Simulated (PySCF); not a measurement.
Bonds: Ga1-N2 2.138 Å, N2-C3 1.461 Å, N2-C4 1.461 Å. Ga1 carries H12, H13, H14; N2 carries H5; C3 carries H6, H7, H8; C4 carries H9, H10, H11.

Geometry: PBE0-D3(BJ)/def2-SVP; GIAO shifts from PySCF, gas phase, non-relativistic, averaged over equivalent atoms.

At PBE/pcSseg-1 (pcSseg-2 on Ga) (164 basis functions, 72 s wall time (60 s CPU) on 1 thread of an Intel Xeon, shared host):
```csv
atoms,δ (ppm)
Ga1,323.1
N2,52.1
C3/C4,41.7
H12/H13/H14,4.47
H6/H7/H8/H9/H10/H11,2.52
H5,1.53
```

Shifts are taken against calculated references (same method and geometry level): 71Ga (σref 1747.17) vs [Ga(H2O)6]3+; 15N (σref 265.06) against NH3; 13C (σref 180.03) and 1H (σref 31.20) against TMS.

Estimate the result of repeating the calculation with B3LYP/pcSseg-1 (pcSseg-2 on Ga).

## Answers


```
              atoms  δ at B3LYP/pcSseg-1 (pcSseg-2 on Ga)  change
                Ga1                                 332.5    +9.4
                 N2                                  48.3    -3.8
              C3/C4                                  41.0    -0.7
        H12/H13/H14                                  4.24   -0.23
H6/H7/H8/H9/H10/H11                                  2.50   -0.02
                 H5                                  1.33   -0.20
```

References, each an isolated molecule treated in the same way: 71Ga (σref 1798.95) against [Ga(H2O)6]3+; NH3 for 15N (σref 263.54); 13C (σref 179.24) and 1H (σref 31.38) against TMS.

The largest change is at Ga1 (Ga bonded to N, 3 H). Cost: 164 basis functions, 55 s wall time (40 s CPU) on 1 thread of an Intel Xeon, shared host.

Relativistic effects, spin–orbit coupling among them, are left out; they matter for Ga and for the light atoms bonded to it. Experimental scales use liquid or dissolved standards, which lie at an offset from isolated NH3 (liquid NH3: subtract about 20 ppm).
